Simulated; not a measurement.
Reactions of ClFH$_{6}$N$_{2}$Si$_{2}$ (`N[SiH](F)[SiH](N)Cl`).

Computed with an electronic-structure code on PBE0-D4/def2-TZVP structures; ΔE is electronic, products minus reactants. CCSD(T)/CBS is the MP2 limit (def2-TZVPP, def2-QZVPP) plus CCSD(T) − MP2 in def2-TZVPP, frozen cores. This one scheme is used for every species. DFT in def2-TZVPP. B3LYP here is the variant with VWN-RPA as its local correlation; programs differ in this. For Se outer-core shells are correlated without core-valence functions, which leaves a few kJ/mol of doubt a bond. Scalar relativity is left out up to krypton. One conformer a species, not always the lowest.

```csv
reaction,B3LYP-D4 (kJ/mol),ωB97M-V (kJ/mol),MP2/CBS(def2) (kJ/mol),r2SCAN-D4 (kJ/mol)
`N[Si@H](Cl)[Si@@H](N)F` + `[SiH3][SeH]` → `N[SiH]([SiH3])Cl` + `N[SiH](F)[SeH]`,-8,-10,-11,-12
`N[Si@H](Cl)[Si@@H](N)F` + `N[Si@H](F)N[Si@H](N)F` → `N[Si@H](F)N[Si@@H](N)Cl` + `N[Si@H](F)[Si@@H](N)F`,16,16,15,17
`N[Si@H](Cl)[Si@@H](N)F` + `[Cl][Al]([Cl])[Cl]` → `N[SiH](F)[Si](N)(Cl)Cl` + `[Cl][AlH][Cl]`,45,44,47,48
`N[Si@H](Cl)[Si@@H](N)F` + `COBCN` → `CO[Si@@H](N)[Si@H](N)F` + `NCBCl`,52,52,50,50
```

(1) Give the CCSD(T)/CBS values in the same order. (Estimate.)

Largest T1 diagnostic: 0.012, for `N[Si@H](F)[Si@@H](N)F`.

Answers

(1) The program gave: -11, 15, 49, 52 kJ/mol.

Wall-clock times of runs on species here: PBE0-D4/def2-TZVP vibrational analysis (7 runs), 11 s to 3.7 min each. They ran on 2 to 4 threads of AMD EPYC 9R45 or Arm Neoverse V2 (where recorded), plus one NVIDIA H100 GPU for one of the runs. Some shared hosts and GPUs; development build.
